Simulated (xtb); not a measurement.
Cl2Pb, charge +1, doublet, at a GFN2-xTB geometry (such geometries of metal compounds can be far from the true shape) (a state made from the parent by changing its charge; the spin is typed, not shown lowest).

xtb was given this input:
```
$ xtb mol.xyz --gfn 0 --chrg 1 --uhf 1 --json

# file mol.xyz
3

Pb     0.01015581    -0.01565948     0.63472292
Cl     0.88949124     1.05107845    -1.52042667
Cl    -0.93847809    -0.97554448    -1.54117802
```

Task: What does this run give for the partial charges in atom order, total energy?

Result: 
| Quantity | Value |
|---|---|
| partial charges in atom order | Pb1 0.88, Cl2 0.06, Cl3 0.06 |
| total energy | -9.256829 Ha |
